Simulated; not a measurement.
Pulling on the Mg1–H2 bond in H2Mg (SMILES [MgH2]) (multiplicity 1 held, fragments rigid). Energies count from the point at 1.700 Å.
Geometry at that point (charge 0, multiplicity 1):
```
atom   x (Å)   y (Å)    z (Å)
----  ------  ------  -------
Mg    0.0000  0.0000   0.0000
H     0.0000  0.0000  -1.6998
H     0.0000  0.0000   1.6998
```

| level | energy at R = 5.439 Å (eV) | minus FCI/def2-TZVPP | cost |
|---|---|---|---|
| U-PBE/def2-TZVPP | 2.958 | -0.163 | - |
| U-r2SCAN/def2-TZVPP | 3.007 | -0.114 | - |
| R-B3LYP/def2-TZVPP | 4.316 | 1.195 | ×0.7 |
| U-B3LYP/def2-TZVPP | 3.132 | 0.011 | - |
| R-wB97X-V/def2-TZVPP | 5.390 | 2.269 | ×2 |
| U-MP2/def2-TZVPP | 2.946 | -0.175 | - |
| R-CCSD/def2-TZVPP | 3.263 | 0.142 | - |
| R-CCSD(T)/def2-TZVPP | 2.935 | -0.186 | ×2 |
| R-CCSDT/def2-TZVPP | 3.123 | 0.002 | - |
| R-CCSDT(Q)/def2-TZVPP | 3.114 | -0.007 | ×8 |
| SC-NEVPT2 on CASSCF(2,2)/def2-TZVPP | 2.958 | -0.163 | - |
| FIC-NEVPT4(SD) on CASSCF(2,2)/def2-TZVPP | 3.093 | -0.028 | - |
| FIC-MRCISD+Q on CASSCF(2,2)/def2-TZVPP | 3.117 | -0.004 | - |
| FCI/def2-TZVPP | 3.121 | 0.000 | - |

 Full CI is exact for the correlated electrons in its own basis alone.

The rows run from 2.935 (R-CCSD(T)/def2-TZVPP) to 5.390 eV (R-wB97X-V/def2-TZVPP). With the bond pulled this far, R-CCSD ends 0.142 eV above full CI and R-CCSD(T) falls 0.186 eV below it: both are failures of these methods on a closed-shell reference, not the bond's true energy.

Restricted levels (R-, RO-) in cc, def2 and unpolarised 6-31G sets keep to the state of the molecule at rest. Unrestricted levels (U-) break spin symmetry where that is lower. Active spaces are followed from a long bond inwards. Full CI gives the lowest state of the spin. Curves can end on different states.

Correlated levels freeze the cores.

Doubts at one or more of the structures used: a spin-contaminated determinant (U-PBE/def2-TZVPP, U-r2SCAN/def2-TZVPP, U-B3LYP/def2-TZVPP, U-MP2/def2-TZVPP); a restricted determinant that unrestricted orbitals would lower (R-B3LYP/def2-TZVPP, R-wB97X-V/def2-TZVPP, R-CCSD/def2-TZVPP, R-CCSD(T)/def2-TZVPP, R-CCSDT/def2-TZVPP, R-CCSDT(Q)/def2-TZVPP); other coupled-cluster roots lie near (R-CCSD/def2-TZVPP, R-CCSD(T)/def2-TZVPP, R-CCSDT/def2-TZVPP, R-CCSDT(Q)/def2-TZVPP); T1 above 0.05 (R-CCSD/def2-TZVPP, R-CCSD(T)/def2-TZVPP, R-CCSDT/def2-TZVPP, R-CCSDT(Q)/def2-TZVPP).

The values were computed with an electronic-structure code (Gaussian basis) for Hartree–Fock, density functionals and correlated methods. Each number belongs to the level named beside it.

Costs are rough ratios of core time to R-PBE/def2-TZVPP (about 1.2 s over the structures, on one shared machine); a dash marks a level with no comparable run of its own.

The program is a code for electronic structure.
